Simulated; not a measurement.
Exchange energies: the exact (Fock) value of the Kohn-Sham orbitals and density-functional approximations, in hartree. Species: Ac2+ [Rn] 7s1; Xe3+ [Kr] 4d10 5s2 5p3; Se+ [Ar] 3d10 4s2 4p3. Calculated with a radial shooting solver on a logarithmic mesh with Libxc functionals: non-relativistic Kohn-Sham, r2SCAN, spin-polarised, spherical densities, point nucleus; meta-GGA in the generalised Kohn-Sham scheme. Every spin shell is full or empty, so the densities are truly spherical. Functionals are evaluated on that one density, not self-consistently.

functional      Ac2+      Xe3+       Se+
exact       -408.098  -178.183  -85.2570
LDA          -393.07   -169.72   -80.470
B88          -408.15   -178.18   -85.364
PBE          -406.52   -177.39   -84.954
RPBE         -406.96   -177.72   -85.187
AM05         -393.79   -170.29   -80.876
SOGGA        -400.83   -174.18   -83.095
G96          -409.82   -178.78   -85.578
EV93         -405.69   -177.56   -85.361
APBE         -408.82   -178.66   -85.686
SCAN         -408.09   -178.43   -85.505
MVS          -408.21   -178.30   -85.333

Cost: 3 timed runs behind this needed 0.26 to 0.42 s of wall time each, on one thread (processor not recorded).
